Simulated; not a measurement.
Bond length: PBE against B3LYP (VWN5) for 6 species with F–Si bonds (Å; each level at its own relaxed geometries; where no basis is named, def2-TZVP; DFT functionals carry a dispersion term only where D3 is named).

```
species                                                          quantity    PBE
---------------------------------------------------------  --------------  -----
C2H3FSi, bonds 1 C–C, 3 C–H, 1 C–Si, 1 F–Si (Cs), singlet  mean F–Si bond  1.642
CH4F2Si (SMILES C[SiH](F)F), singlet                       mean F–Si bond  1.610
F2H4OSi2 (SMILES O[Si@@H](F)[SiH2]F), singlet              mean F–Si bond  1.625
CH5FSi2, F[SiH2]C=[SiH2] (C1), singlet                     mean F–Si bond  1.626
C2H9FSi2, C[SiH2]C[SiH2]F (C1), singlet                    mean F–Si bond  1.624
F2H6Si3, F[SiH](F)[SiH2][SiH3] (Cs), singlet               mean F–Si bond  1.614
```

Problem. Predict the sign and size of the difference between PBE and B3LYP (VWN5) for these rows.

Solution. Over these rows PBE lies above B3LYP (VWN5) in 6 and below it in 0. Mean signed difference +0.013 Å (median +0.013), mean absolute 0.013 Å. Range: +0.012 (CH5FSi2, F[SiH2]C=[SiH2] (C1), singlet) to +0.014 (C2H3FSi, bonds 1 C–C, 3 C–H, 1 C–Si, 1 F–Si (Cs), singlet); nearest: CH5FSi2, F[SiH2]C=[SiH2] (C1), singlet; F2H6Si3, F[SiH](F)[SiH2][SiH3] (Cs), singlet.

```tsv
species	quantity	PBE	B3LYP (VWN5)	PBE − B3LYP (VWN5)
C2H3FSi, bonds 1 C–C, 3 C–H, 1 C–Si, 1 F–Si (Cs), singlet	mean F–Si bond	1.642	1.628	+0.014
CH4F2Si (SMILES C[SiH](F)F), singlet	mean F–Si bond	1.610	1.597	+0.013
F2H4OSi2 (SMILES O[Si@@H](F)[SiH2]F), singlet	mean F–Si bond	1.625	1.612	+0.013
CH5FSi2, F[SiH2]C=[SiH2] (C1), singlet	mean F–Si bond	1.626	1.613	+0.012
C2H9FSi2, C[SiH2]C[SiH2]F (C1), singlet	mean F–Si bond	1.624	1.612	+0.013
F2H6Si3, F[SiH](F)[SiH2][SiH3] (Cs), singlet	mean F–Si bond	1.614	1.602	+0.012
```

B3LYP (VWN5) is itself an approximate functional, so these are differences between two approximations. How the rows were picked: each rests on the lowest structure that B3LYP (VWN5) found for a species, here main-group singlets alone whose bonds of this kind lie within 0.06 Å of each other, and only if it has the bonds drawn (isomer and cluster sets apart). 15 such values of this class stand on points that pass the checks (modes over 15 cm⁻¹, clear bonding, no singlet with degenerate open orbitals and, where defined, T1 under 0.022 for singlets or 0.03 for open shells and <S²> within 0.1 of the pure value); species with a large T1 in CCSD(T) are not taken. For 15 of them PBE reaches like points (same bonds, angles within 12°, torsions within 30°, angle sums at three-coordinate atoms within 8°) that pass too. These 6, one a species, are a random draw from those not tabulated elsewhere. Differences are taken before rounding.
